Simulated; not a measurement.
Results of a calculation; reference values are marked as such.
Coulomb parameter of the 5f shell of the nobelium ion No3+ in the model configuration [Rn] 5f11.5 7s1.5, as a second difference U = [E(n + 0.25) + E(n - 0.25) - 2 E(n)] / (0.25)^2 with all orbitals relaxed. "Bare": the charge of the atom changes with n. "Screened": the 7s shell takes up the change at fixed total charge, which measures U(5f,5f) + U(7s,7s) - 2 U(5f,7s). Code: a radial shooting solver on a logarithmic mesh with Libxc functionals. Model: scalar-relativistic Kohn-Sham, PBE, spin-unpolarised, spherical densities, finite nucleus; Fermi nuclear charge, rms radius 5.9 fm (estimated from 0.836 A^(1/3) + 0.57 fm). Estimate both.

Answer. U(bare) = 17.402 eV, U(screened by 7s) = 5.551 eV, against the Slater integral F0(5f,5f) = 25.608 eV with frozen orbitals.

Timing: 5 timed runs behind this took 0.17 to 0.18 s of wall time each (median 0.18 s), on one thread (processor not recorded).
